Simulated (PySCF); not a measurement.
RuCp(CO)2(SeMe): computed shieldings and shifts

RuCp(CO)2(SeMe), C8H8O2RuSe, point group C1.

Geometry:
```tsv
atom	x (Å)	y (Å)	z (Å)
Ru1	-0.220	0.635	-0.300
C2	0.933	-0.144	1.473
C3	-0.430	-0.504	1.653
C4	-1.208	0.683	1.727
C5	-0.311	1.797	1.606
C6	1.006	1.290	1.449
H7	1.773	-0.832	1.395
H8	-0.825	-1.519	1.667
H9	-2.285	0.733	1.871
H10	-0.590	2.849	1.640
H11	1.913	1.884	1.347
C12	1.070	0.637	-1.631
O13	1.890	0.634	-2.433
C14	-1.310	1.720	-1.344
O15	-1.984	2.409	-1.964
Se16	-1.282	-1.316	-1.458
C17	0.226	-2.546	-1.619
H18	0.996	-2.151	-2.295
H19	-0.171	-3.479	-2.045
H20	0.672	-2.766	-0.639
```

GIAO calculations in PySCF 2.14 on the PBE0-D3(BJ)/def2-SVP structure: isolated species, scalar relativity only through the core potential, equivalent atoms averaged; basis pcSseg-1 (def2-TZVP on Ru).

Problem. Give the isotropic shieldings (ppm) with B3LYP, PBE0.

Solution. 
```json
{"atoms": "Se16", "environment": "selenium bonded to C, Ru", "B3LYP": "2145", "PBE0": "2258"}
{"atoms": "O13/O15", "environment": "oxygen bonded to C", "B3LYP": "-76.7", "PBE0": "-75.0"}
{"atoms": "C12/C14", "environment": "carbon bonded to O, Ru", "B3LYP": "-45.2", "PBE0": "-39.8"}
{"atoms": "C2/C3/C4/C5/C6", "environment": "carbon bonded to 2 C, Ru, H", "B3LYP": "86.1", "PBE0": "92.2"}
{"atoms": "C17", "environment": "carbon bonded to Se, 3 H", "B3LYP": "162.4", "PBE0": "168.8"}
{"atoms": "H7/H8/H9/H10/H11", "environment": "hydrogen on a carbon bonded to 2 C, Ru", "B3LYP": "26.31", "PBE0": "26.12"}
{"atoms": "H18/H19/H20", "environment": "hydrogen on a carbon bonded to Se", "B3LYP": "29.90", "PBE0": "29.82"}
{"atoms": "HOMO–LUMO gap (eV)", "environment": "–", "B3LYP": "3.75", "PBE0": "4.18"}
```

Problem. And the chemical shifts, against references computed in the same way?

Solution. 
```json
{"atoms": "Se16", "nucleus, reference": "77Se, Me2Se", "B3LYP": "-465", "PBE0": "-489"}
{"atoms": "O13/O15", "nucleus, reference": "17O, H2O", "B3LYP": "410.7", "PBE0": "409.5"}
{"atoms": "C12/C14", "nucleus, reference": "13C, TMS", "B3LYP": "224.5", "PBE0": "224.2"}
{"atoms": "C2/C3/C4/C5/C6", "nucleus, reference": "13C, TMS", "B3LYP": "93.1", "PBE0": "92.2"}
{"atoms": "C17", "nucleus, reference": "13C, TMS", "B3LYP": "16.8", "PBE0": "15.6"}
{"atoms": "H7/H8/H9/H10/H11", "nucleus, reference": "1H, TMS", "B3LYP": "5.07", "PBE0": "5.15"}
{"atoms": "H18/H19/H20", "nucleus, reference": "1H, TMS", "B3LYP": "1.48", "PBE0": "1.45"}
```

Problem. Which part of the shielding of Se16 depends on the functional?

Solution. Diamagnetic: B3LYP 2997, PBE0 2996 ppm; paramagnetic: B3LYP -852, PBE0 -738 ppm. The diamagnetic part, set mainly by inner electrons, hardly moves; the paramagnetic part goes with low-lying magnetically allowed excitations and carries the spread.

Ru is described by an effective core potential, so it has no shielding of its own here; spin–orbit effects on the atoms bonded to it, which can be large, are absent, and the values of these neighbours are rough. Relativistic effects, spin–orbit coupling among them, are left out; they matter for Se and for the light atoms bonded to it. The averaged C atoms aren't alike in the static structure (σ from 63 to 95 ppm); the average presumes fast exchange among these sites. Unscaled 17O shifts of doubly bonded oxygen tend to come out too high, by tens of ppm or more. Experimental scales use liquid or dissolved standards, which lie at an offset from isolated H2O (liquid H2O: subtract about 36 ppm).

Wall times with 20 atoms in the input: B3LYP/pcSseg-1 Ru:def2-TZVP NMR shielding, 90 s; PBE0/pcSseg-1 Ru:def2-TZVP NMR shielding, 2 min. They ran on 2 threads of Intel Xeon Platinum 8259CL. This isn't a like-for-like benchmark. The hosts were shared, so the times are rough.
